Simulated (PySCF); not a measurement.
# Electric field gradients of In(NHMe2)F3 (C[NH](C)->[In]([F])([F])[F], C2H7F3InN)

Bonds: In1-N2 2.272 Å, In1-F12 1.959 Å, In1-F13 1.958 Å, In1-F14 1.968 Å, N2-C3 1.468 Å, N2-C4 1.467 Å. N2 carries H5; C3 carries H6, H7, H8; C4 carries H9, H10, H11.

Method: field gradients with picture change at PBE0/pcSseg-1 (x2c-TZVPall-2c with s functions decontracted on In), two-component X2C with spin–orbit coupling (screened-nuclear two-electron part), isolated molecule, Gaussian nuclear model, PBE0-D3(BJ)/def2-SVP geometry; PySCF 2.14 with density-fitted X2C routines.

Quadrupole moments (barn): 115In 0.77, 14N 0.02044.

Problem. Give Vzz, the asymmetry η and eQq/h.

Solution. 
```
nucleus  atoms  Vzz (au)     η  eQq/h (MHz)
  115In    In1     1.863  0.12        337.1
    14N     N2    -0.736  0.14        -3.54
```

Problem. What do the heavy atoms' gradients become without picture change?

Solution. 
```json
{"atoms": "In1", "with picture change": "1.863", "without": "2.069"}
```

Vzz in au. Without picture change the untransformed operator acts on decoupled orbitals, whose amplitude near the nucleus is too large.

Cost: the PySCF run behind this (14 atoms in its input) took 3.5 min of wall time on one thread of Arm Neoverse V2, with a peak memory of 1.6 GiB. The host was shared, so the time is rough.
